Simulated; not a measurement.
Program: an electronic-structure code.

The input (input.yaml):

```yaml
crystal:
  periodic: [false, false, false]
  atoms:
    - { symbol: Ge, position_ang: [0.416115, -0.193426, -0.012422] }
    - { symbol: H, position_ang: [0.848621, -0.483054, 1.417965] }
    - { symbol: H, position_ang: [1.546658, 0.35943, -0.871665] }
    - { symbol: F, position_ang: [-0.748259, 1.114536, 0.095336] }
    - { symbol: H, position_ang: [-0.318589, -1.348448, -0.678192] }
    - { symbol: F, position_ang: [-2.550365, 0.020436, 1.628529] }
    - { symbol: H, position_ang: [-2.141781, 0.645828, 1.110349] }
basis:
  gaussian: { orbitals: def2-SVP }
hamiltonian:
  xc: hf
neb:
  order_check: false
  images: 7
  f_tol: 0.05
  max_iterations: 8
  initial_path: linear
  final_atoms:
    - { symbol: Ge, position_ang: [0.416115, -0.193426, -0.012422] }
    - { symbol: H, position_ang: [0.848621, -0.483054, 1.417965] }
    - { symbol: H, position_ang: [1.546658, 0.35943, -0.871665] }
    - { symbol: F, position_ang: [-0.748259, 1.114536, 0.095336] }
    - { symbol: H, position_ang: [-0.318589, -1.348448, -0.678192] }
    - { symbol: F, position_ang: [-2.550365, 0.020436, 1.628529] }
    - { symbol: H, position_ang: [-2.141781, 0.645828, 1.110349] }
```

Run as:

```bash
$ dft run input.yaml --threads 1 --pin off --max-ram 2048MiB --backend cpu --events-out ev --progress --plain --runs-dir out
```

Question: What happens when this is run?

Answer: The input was rejected before any iteration.

```
Error: invalid value for `neb.final_atoms`: is identical to crystal.atoms — the two endpoints must differ for a path to exist
```

The run behind this (7 atoms in its input) lasted 0.02 s of wall time on one thread of AMD EPYC 9R45 (Zen 5). The host was shared, and the program was a development build.
